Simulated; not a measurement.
Results of a calculation; reference values are marked as such.
Polarisability of the boron ion B+, [He] 2s2, at imaginary frequency. Code: a radial shooting solver on a logarithmic mesh with Libxc functionals. Model: scalar-relativistic Kohn-Sham, PBE, spin-polarised, spherical densities, finite nucleus; Fermi nuclear charge, rms radius 2.406 fm. Response by self-consistent Sternheimer equations with the Hartree and adiabatic LDA kernel, the relativistic mass of each level held fixed and spin-orbit coupling left out.

| w (hartree) | alpha1(iw) (bohr^3) | alpha2(iw) (bohr^5) |
|---|---|---|
| 0.00266 | 10.53 | 29.18 |
| 0.0143 | 10.51 | 29.17 |
| 0.0360 | 10.40 | 29.10 |
| 0.0697 | 10.08 | 28.88 |
| 0.118 | 9.333 | 28.33 |
| 0.186 | 8.010 | 27.17 |
| 0.280 | 6.184 | 24.99 |
| 0.413 | 4.244 | 21.43 |
| 0.605 | 2.619 | 16.52 |
| 0.892 | 1.479 | 11.05 |
| 1.35 | 0.7695 | 6.257 |
| 2.12 | 0.3634 | 2.939 |
| 3.59 | 0.1506 | 1.109 |
| 6.94 | 0.05100 | 0.3088 |
| 17.5 | 0.01069 | 0.04973 |

Static values: alpha1 = 10.53 bohr^3 (1.560 angstrom^3; uncoupled 19.56), alpha2 = 29.19 bohr^5, alpha3 = 180.8 bohr^7. C6 = 28.39, C8 = 531.4, triple-dipole C9 = 220.3 atomic units. One-pole (London) frequency 4 C6 / (3 alpha1^2) = 0.341 hartree, against 0.717 for minus the highest occupied eigenvalue.

Cost: the run behind this took 0.2 s (wall time) on one thread (processor not recorded).
